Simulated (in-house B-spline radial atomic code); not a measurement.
Checks on a self-consistent run for At2+, [Xe] (4f5/2)5 (4f7/2)8 5d10 6s2 (6p1/2)1 (6p3/2)2 (6g9/2)1. Computed with a radial B-spline atomic code at the basis-set limit: Dirac-Hartree-Fock, average of the jj configuration, Fermi nucleus of rms radius 5.53912 fm.

```tsv
orbital	q	ε (Eh)	<1/r>	<r²>	small-component weight
1s1/2	2	-3543.99625	107.136	0.000325274	0.10609
2s1/2	2	-649.85350	26.6736	0.00485212	0.02465
2p1/2	2	-623.88201	26.5814	0.00340464	0.024713
2p3/2	4	-528.21385	20.7899	0.00457755	0.021516
3s1/2	2	-162.91410	9.77981	0.0313236	0.0083693
3p1/2	2	-151.20018	9.67648	0.0284324	0.0083033
3p3/2	4	-129.40303	8.16228	0.0346527	0.0073824
3d3/2	4	-110.53163	8.04542	0.0263535	0.0072406
3d5/2	6	-106.04330	7.71398	0.0280585	0.0069922
4s1/2	2	-41.31816	4.16498	0.147865	0.0029231
4p1/2	2	-36.10941	4.05353	0.149342	0.0028247
4p3/2	4	-30.59570	3.55392	0.177487	0.0025027
4d3/2	4	-22.11950	3.35845	0.181509	0.0022897
4d5/2	6	-21.17724	3.24773	0.190862	0.002206
4f5/2	5	-10.19711	2.93745	0.196667	0.0018481
4f7/2	8	-9.98367	2.89607	0.201543	0.0018136
5s1/2	2	-9.31296	1.76573	0.689735	0.00082496
5p1/2	2	-7.34863	1.65237	0.772553	0.00074184
5p3/2	4	-6.18084	1.47474	0.921421	0.00063968
5d3/2	4	-3.23460	1.24223	1.27045	0.00047293
5d5/2	6	-3.07503	1.20035	1.34636	0.0004474
6s1/2	2	-1.96988	0.7123	3.71958	0.00017506
6p1/2	1	-1.49023	0.629671	4.6782	0.00013997
6p3/2	2	-1.29495	0.563601	5.65275	0.00011517
6g9/2	1	-0.12535	0.084177	239.699	3.3976e-06
```

Electron-electron repulsion V_ee = 8206.4987 hartree.

Q: What total energy follows from the eigenvalues?

A: The eigenvalues count the repulsion twice, so E = Σqε - V_ee = -14693.761 - 8206.499 = -22900.259 hartree; the run printed -22900.259.

Q: Does the Dirac virial theorem hold?

A: For a point nucleus E = -2c²Σq·w, with w the small-component weight. Here Σq·w = 0.6094 and c = 137.0360, so the ratio E/(-2c²Σq·w) is 1.000546; the finite nucleus accounts for the departure from 1.

Q: What diamagnetic shielding (Lamb formula) and susceptibility (Langevin formula) do the radii give?

A: σ = (α²/3)Σq<1/r> = 683.568/(3·137.036²) = 12134 ppm, and χ = -0.79199×10⁻⁶·Σq<r²> = -229.1×10⁻⁶ cm³/mol with Σq<r²> = 289.23 bohr². Both are non-relativistic formulas without the paramagnetism of open shells; for so heavy an element the full relativistic shielding is larger by tens of per cent and can be twice as large.

Time and hardware: the calculation behind this needed 2.9 s on one thread (processor not recorded).
